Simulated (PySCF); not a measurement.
Results of a calculation; reference values are marked as such.
## GaBO2F3(-)

The system: GaBO2F3(-), a molecule drawn as a unit of a network glass or zeolite (built as: Ga B3, F ends, O bridges); charge -1, singlet. The structure was relaxed in the gas phase by PBE0-D3(BJ)/def2-SVP. No frequency run checks that it is a minimum.

SMILES: FB1[O][Ga-]([F])([F])[O]1

```xyz
7

F    -0.327    1.860    1.842
B    -0.153    0.903    0.900
O    -0.962   -0.195    0.831
Ga    0.127   -0.663   -0.644
F    -0.620   -0.696   -2.255
F     1.135   -2.117   -0.507
O     0.840    0.982   -0.033
```
Atoms count from 1 in this order.

Shieldings: GIAO PBE0/aug-pcSseg-2.  Core levels by delta-SCF with SCAN, aug-pcX-2 on the ionised atom and aug-pcseg-1 elsewhere, spin-free X2C; from the vacuum level, for chosen atoms.

Problem. Give the shieldings and core levels atom by atom.

Solution. 
```
atoms   bonded to  σ (ppm)  δ (ppm)  core level (eV)
   F1         1 B    334.5        -        1s 688.38
   B2   1 F + 2 O     78.8        -        1s 193.80
O3 O7  1 B + 1 Ga    199.2        -        1s 532.70
  Ga4   2 F + 2 O   1626.8        -                -
F5 F6        1 Ga    410.5        -        1s 686.60
```

Values are those of this one static structure; atoms that internal rotation interchanges would show their mean in an NMR spectrum.

Problem. By CAM-B3LYP/def2-SVPD (TDDFT singlets, Tamm-Dancoff triplets, ionisation by delta-SCF), where does absorption start, and what does vertical ionisation take?

Solution. The first singlet with intensity lies at 6.39 eV (f 0.040); what lies below it is dark. The lowest singlet lies at 6.32 eV (f 0.000), the strongest of the first 6 at 8.32 eV (f 0.196), the lowest triplet at 6.08 eV; vertical ionisation takes 6.51 eV.

Shieldings and excitations lack spin-orbit coupling, which matters at and next to atoms heavier than Zn. Excited states of gas-phase anions may lie above the detachment limit and hang on the basis.

Timing: 3 timed runs behind this (inputs of 7 atoms) needed 37 to 74 s of wall time each, on one thread of Arm Neoverse V2. Of these: TDDFT CAM-B3LYP/def2-SVPD, 70 s; PBE0/aug-pcSseg-2 NMR shielding, 74 s. The times give a sense of scale, and aren't a controlled comparison. The hosts were shared with other jobs, which can slow a run.
